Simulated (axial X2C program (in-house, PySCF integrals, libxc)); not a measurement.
What spin–orbit coupling does to LvC⁺

All values were computed with an in-house relativistic program for diatomic molecules. Spin-free means the one-electron spin-free X2C Hamiltonian; two-component (2c) means X2C with spin–orbit coupling and atomic mean-field two-electron Coulomb and Gaunt terms, so the difference of the two also holds small scalar two-electron terms. Basis: Lv dyall-cv3z [14s16p11d8f1g], C dyall-v3z [7s6p2d1f] (cores contracted in-house); Gaussian nuclei, density fitting, unrestricted open shells. Masses: Lv 293 u (mass number), C 12.000 u.

Spin-free state: M_S = 1/2, Λ = 1 (beyond evenly filled blocks: π+α, π+β, π-α); fragments Lv+ + C.

| level | Re (Å) | ωe (cm⁻¹) | De (eV) |
| --- | --- | --- | --- |
| CCSD | 2.246 | 469.4 | 1.226 |
| CCSD(T) | 2.218 | 525.8 | 1.450 |

Correlated methods: 9 electrons correlated (number of frozen shells: Lv 6 s, 5 p, 4 d, 2 f; C 1 s), 225 virtual spin orbitals or spinors in MP2, 90 natural virtuals in coupled cluster.

Dipoles are positive if C is the positive end and refer to the centre of mass.

Two-component determinant lowest at the distance of the search:

Ω = 1/2 (⟨Sz⟩ = 0.75, ⟨Lz⟩ = -0.25 at HF); fragments Lv+ + C.

```json
{"level": "CCSD", "Re (Å)": "2.471", "ωe (cm⁻¹)": "359.7", "De (eV)": "0.125"}
{"level": "CCSD(T)", "Re (Å)": "2.451", "ωe (cm⁻¹)": "406.1", "De (eV)": "0.241"}
```

(1) From the two tables, how do the constants change at the CCSD(T) level (2c against spin-free)?

De is counted from the lowest determinant-based energies of the atoms at the same level, without counterpoise correction. CCSD and (T) use frozen natural virtuals with an MP2 correction for the truncation; (T) itself is uncorrected, so its De runs slightly low. A 2c atom that is not at its ground J level misses part of its spin–orbit lowering, and De is too large by that part (0.04 eV or less for light atoms). This holds for CCSD, CCSD(T). The state is one determinant with fixed occupations, lowest in a PBE0 search at one distance only: followed along the bond, the spin-free determinant M_S = 1/2, Λ = 0 reaches 0.48 eV lower at PBE0, so the state shown is not the lowest. With several unpaired electrons one determinant need not be a pure state. The determinant is spin-polarised beyond a pure state at some levels (its spin-free form has ⟨S²⟩ too high), which makes Re and μ there less reliable. The T1 diagnostic is large, a sign of multireference character. With the outer-core shells frozen, correlated bond lengths of heavy atoms tend to come out a few hundredths of an ångström too long.

Results:

(1) At the CCSD(T) level Re increases by 0.233 Å and ωe goes down by 119.7 cm⁻¹; De is not compared, since the atomic limits differ or miss part of their spin–orbit lowering. The two determinants differ in configuration, so these shifts compare two states and are not the spin–orbit effect on one state.

Cost: of two timed runs behind this (inputs of 2 atoms), the shorter took 56 s of wall time and the longer 71 s, on one thread of Arm Neoverse N1. The hosts were shared with other jobs.
